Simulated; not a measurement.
U+, configuration [Rn] 5f3 7s2. All-electron calculation, scalar-relativistic Kohn-Sham, PBE, spin-polarised, spherical densities, point nucleus; open shells are filled with parallel spins first (spin-orbit coupling, left out, can overturn this in heavy ions). Program: a radial shooting solver on a logarithmic mesh with Libxc functionals.

Unscreened Slater integrals over Kohn-Sham orbitals (hartree). They are taken over the spin-up orbitals. Empty in this configuration: 6d.

integral      value
F0(7s,7s)   0.24571
F0(7s,5f)   0.30617
G3(7s,5f)  0.023547
F0(7s,6p)   0.29865
G1(7s,6p)  0.030608
F0(7s,6s)   0.30590
G0(7s,6s)  0.013036
F0(7s,6d)   0.27120
G2(7s,6d)   0.10352
F0(5f,5f)   0.63457
F2(5f,5f)   0.31050
F4(5f,5f)   0.20045
F6(5f,5f)   0.14626
F0(5f,6p)   0.54511
F2(5f,6p)   0.25351
G2(5f,6p)   0.18460
G4(5f,6p)   0.13357
F0(5f,6s)   0.61848
G3(5f,6s)   0.20795
F0(5f,6d)   0.39029
F2(5f,6d)   0.13619
F4(5f,6d)  0.074843
G1(5f,6d)  0.090735
G3(5f,6d)  0.065396
G5(5f,6d)  0.048565
F0(6p,6p)   0.50026
F2(6p,6p)   0.27371
F0(6p,6s)   0.54576
G1(6p,6s)   0.34042
F0(6p,6d)   0.37675
F2(6p,6d)   0.17355
G1(6p,6d)   0.18348
G3(6p,6d)   0.11501
F0(6s,6s)   0.61300
F0(6s,6d)   0.39193
G2(6s,6d)  0.087258
F0(6d,6d)   0.31859
F2(6d,6d)   0.16739
F4(6d,6d)   0.11086

Derived for the open shells (J is the average intra-shell exchange parameter used in DFT+U). 5f: F4/F2 = 0.646, F6/F2 = 0.471, J = (286 F2 + 195 F4 + 250 F6)/6435 = 0.02556 hartree.

Time and hardware: the run behind this took 0.37 s of wall time on one thread (processor not recorded).
